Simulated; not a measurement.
`[NH2][Y]([F])[Cl]` + `CC1=CS1` → `[CH3][Y]([F])[Cl]` + `NC1=CS1`  (formal exchange of groups at a Y–N bond)

Calculated with an electronic-structure code (gas phase, PBE0-D4/def2-TZVP geometries, no zero-point term in ΔE). CCSD(T)/CBS is the MP2 limit (def2-TZVPP, def2-QZVPP) plus CCSD(T) − MP2 in def2-TZVPP, frozen cores. DFT in def2-TZVPP. def2 core potentials past Kr. For Y outer-core shells are correlated without core-valence functions, which leaves a few kJ/mol of doubt a bond. Each species was taken in one conformer, which may not be the lowest.

CCSD(T)/CBS gives +1.57 eV.

**Question.** Another level gave +1.53 eV. Which?
A. LDA (SPW92)/def2-TZVPP
B. r2SCAN/def2-TZVPP
C. BHLYP-D4/def2-TZVPP
D. MP2/def2-TZVPP

**Answer.** C. BHLYP-D4 1.53, r2SCAN 1.45, MP2/def2-TZVPP 1.60, LDA (SPW92) 1.32 eV.

Largest T1 diagnostic among the species: 0.013.

Leaving LDA and LC-ωPBE aside and taking each functional with its dispersion term where it has one, the values, not all of them listed here, spread over 0.14 eV, from PBE-D4 to B2PLYP. LDA lies −0.08 eV from PBE without D4. At CCSD(T), def2-SVP lies +0.08 eV from the extrapolated value and def2-TZVPP +0.00 eV. From BLYP to BHLYP (50 % exact exchange), in def2-TZVPP and without D4, ΔE moves by +0.04 eV.

CCSD(T)/CBS has its own doubt, a few kJ/mol and more with outer-core shells, so smaller differences from it don't rank the levels.

Wall times of runs on species here (6 to 8 atoms): LC-wPBE/def2-TZVPP single point (3 runs), 2 to 3.7 s each; PBE0-D4/def2-TZVP vibrational analysis (4 runs), 70 to 95 s each. They ran on 2 threads of various AMD EPYC and Arm Neoverse processors (where recorded). Some hosts were shared with other jobs. The program was a development build.
